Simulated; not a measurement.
Values are calculated unless marked as measured or tabulated.
All-electron atom: Hs I in [Rn] 5f14 6d6 7s2 (the NIST ground configuration).

Code: a radial shooting solver on a logarithmic mesh with Libxc functionals. Model: scalar-relativistic Kohn-Sham, r2SCAN, spin-polarised, spherical densities, finite nucleus; open shells are filled with parallel spins first (spin-orbit coupling, left out, can overturn this in heavy ions); meta-GGA in the generalised Kohn-Sham scheme; Fermi nuclear charge, rms radius 5.97 fm (estimated from 0.836 A^(1/3) + 0.57 fm).

Energy parts (hartree):
total: -42530.6202
kinetic: 54628.5180
electron-nucleus: -111861.9665
Hartree: 15339.0079
exchange-correlation: -636.1796

Orbitals (lengths in bohr, moments of r in powers of bohr):
| orbital | occ. | eigenvalue (hartree) | <1/r> |
|---|---|---|---|
| 1s up | 1 | -6405.442 | 170.6 |
| 1s down | 1 | -6405.442 | 170.6 |
| 2s up | 1 | -1282.390 | 40.33 |
| 2s down | 1 | -1282.384 | 40.33 |
| 2p up | 3 | -987.9332 | 29.85 |
| 2p down | 3 | -987.9281 | 29.85 |
| 3s up | 1 | -340.6507 | 14.51 |
| 3s down | 1 | -340.6501 | 14.51 |
| 3p up | 3 | -261.4469 | 11.66 |
| 3p down | 3 | -261.4462 | 11.66 |
| 3d up | 5 | -209.3896 | 10.55 |
| 3d down | 5 | -209.3865 | 10.55 |
| 4s up | 1 | -95.40996 | 6.351 |
| 4s down | 1 | -95.40650 | 6.350 |
| 4p up | 3 | -69.68608 | 5.277 |
| 4p down | 3 | -69.68378 | 5.277 |
| 4d up | 5 | -49.76517 | 4.731 |
| 4d down | 5 | -49.76182 | 4.731 |
| 4f up | 7 | -30.73096 | 4.375 |
| 4f down | 7 | -30.72738 | 4.375 |
| 5s up | 1 | -23.68031 | 2.971 |
| 5s down | 1 | -23.66900 | 2.971 |
| 5p up | 3 | -15.28681 | 2.469 |
| 5p down | 3 | -15.27786 | 2.468 |
| 5d up | 5 | -8.16253 | 2.101 |
| 5d down | 5 | -8.15542 | 2.101 |
| 5f up | 7 | -1.60685 | 1.626 |
| 5f down | 7 | -1.59023 | 1.633 |
| 6s up | 1 | -3.91667 | 1.311 |
| 6s down | 1 | -3.88127 | 1.323 |
| 6p up | 3 | -1.80832 | 0.9998 |
| 6p down | 3 | -1.72494 | 1.016 |
| 6d up | 5 | -0.23551 | 0.6348 |
| 6d down | 1 | -0.12982 | 0.6114 |
| 7s up | 1 | -0.32365 | 0.4715 |
| 7s down | 1 | -0.24748 | 0.4316 |

The highest occupied level is 6d down at -3.533 eV. The electron density at the nucleus is 2.82e+07 e/bohr^3 (large components only).

The calculation behind this took 0.36 s on one thread (processor not recorded).
